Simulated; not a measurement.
`F[SiH](F)S[SiH](Cl)Cl` → `F[Si]F` + `S[SiH](Cl)Cl` at 600 K and 1 bar (silylene formation by 1,1-elimination).

Calculated with an electronic-structure code (gas phase, PBE0-D4/def2-TZVP geometries, no zero-point term in ΔE). CCSD(T)/CBS is the MP2 limit (def2-TZVPP, def2-QZVPP) plus CCSD(T) − MP2 in def2-TZVPP, frozen cores. This one scheme is used for every species. One conformer a species, not always the lowest.

```tsv
species	CCSD(T)/CBS energy (Eh)	H − E (kJ/mol)	S (J/(mol·K))
`F[SiH](F)S[SiH](Cl)Cl`	-2096.58112	155.8	543.8
`F[Si]F`	-488.75686	38.5	291.1
`S[SiH](Cl)Cl`	-1607.74509	106.3	405.4
```

H − E and S are ideal-gas, rigid-rotor, harmonic terms from PBE0-D4/def2-TZVP, for one conformer and one mirror image of each species. 1 Eh = 2625.50 kJ/mol, R = 8.31446 J/(mol·K).

Problem. By hand: ΔE, ΔH, ΔS and ΔG.

Solution. ΔE = (-488.75686) + (-1607.74509) − (-2096.58112) = 0.07917 Eh = 207.9 kJ/mol. Δ(H − E) = 38.5 + 106.3 − 155.8 = -11.0, so ΔH = 196.9 kJ/mol. ΔS = 291.1 + 405.4 − 543.8 = 152.7 J/(mol·K). ΔG = 196.9 − 600 × (152.7)/1000 = 105.3 kJ/mol.

Problem. By hand: the equilibrium constant, and the temperature at which ΔG would vanish if ΔH and ΔS stayed fixed.

Solution. log₁₀ K = −ΔG/(RT ln 10) = -9.2. ΔG = 0 at ΔH/ΔS = 1289 K.

The number of gas molecules changes by +1, which sets the sign of ΔS. A doubt of 5 kJ/mol in ΔE shifts log₁₀ K by 0.4 here. Other conformers and mirror images would add mixing entropy, several J/(mol·K) or more a flexible species. Modes under 60 cm⁻¹, often nearly free rotors, make the harmonic entropy too high. These are equilibria of isolated gas molecules and say nothing of rates. Largest T1 diagnostic: 0.015 (customary marks: 0.02 for closed shells, 0.045 for open ones).

Wall-clock times of runs on species here (3 to 9 atoms): PBE0-D4/def2-TZVPP single point (3 runs), 0.65 to 7 s each on 2 threads, plus one NVIDIA H100 GPU for one of the runs; PBE0-D4/def2-TZVP vibrational analysis (3 runs), 4.3 to 76 s each on 2 threads, plus one NVIDIA H100 GPU for one of the runs. The processor was AMD EPYC 7R13 (where recorded). Some hosts and some GPUs were shared with other jobs. The program was a development build.
